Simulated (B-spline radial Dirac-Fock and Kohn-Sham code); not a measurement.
# Bk⁶⁴⁺: scattering cross sections and density moments

System: the Bk⁶⁴⁺ ion in the configuration 1s2 2s2 2p6 3s2 3p6 3d10 4s2 4p3.

Input file task.json (cfg lists n, l and occupation; rrms is the nuclear radius in fm):

```json
{"items": [{
  "Z": 97,
  "q": 64,
  "cfg": [[1, 0, 2], [2, 0, 2], [2, 1, 6], [3, 0, 2], [3, 1, 6], [3, 2, 10], [4, 0, 2], [4, 1, 3]],
  "A": 247,
  "rrms": 5.8153,
  "do": ["scatter"],
  "s": [0.0, 0.07, 0.09, 0.11, 0.13, 0.16, 0.2, 0.25, 0.32, 0.39, 0.49, 0.61, 0.76, 0.94, 1.18, 1.46, 1.82, 2.26, 2.82, 3.51, 4.37, 5.43, 6.76],
  "pz": [0, 0.1, 0.15, 0.21, 0.31, 0.45, 0.65, 0.94, 1.4, 2.0, 2.9, 4.2, 6.1, 8.9, 13.0, 19.0, 27.0, 40.0, 58.0, 84.0, 120.0],
  "hv_scatter": [1000, 2000, 5000, 17479.3, 20000, 30000, 200000, 1000000]
}]}
```

Run with: `python xray_run.py task.json out`

Model: Dirac-Fock orbitals of the configuration average with a finite nucleus. Program: a radial finite-basis atomic code.

* Sum of ⟨r⟩: 4.134 bohr
* Sum of ⟨r²⟩: 0.8041 bohr²
* Sum of ⟨1/r⟩: 719.22 per bohr
* Langevin diamagnetic susceptibility: -0.637 × 10⁻⁶ cm³/mol
* Lamb shielding (α²/3)Σ⟨1/r⟩: 12770 ppm

Coherent scattering is the Thomson cross section weighted by f₀², without anomalous dispersion; incoherent scattering is Klein-Nishina weighted by S. The Lamb formula is the non-relativistic shielding expression. Electron correlation is left out. A dash stands where the photon energy is too low for the impulse approximation behind that column.

```tsv
hν (keV)	coherent (b)	incoherent (b)	incoherent per electron (b)
1	723.6	–	–
2	721.1	–	–
5	703.9	–	–
17.4793	536.0	–	–
20	497.2	3.146	0.0953
30	364.8	4.908	0.149
200	25.22	10.66	0.323
1000	1.350	6.737	0.204
```

Incoherent scattering overtakes coherent scattering between 200 and 1000 keV.

Values without a named source are computed, but for edge energies of neutral atoms, which are taken from tables.
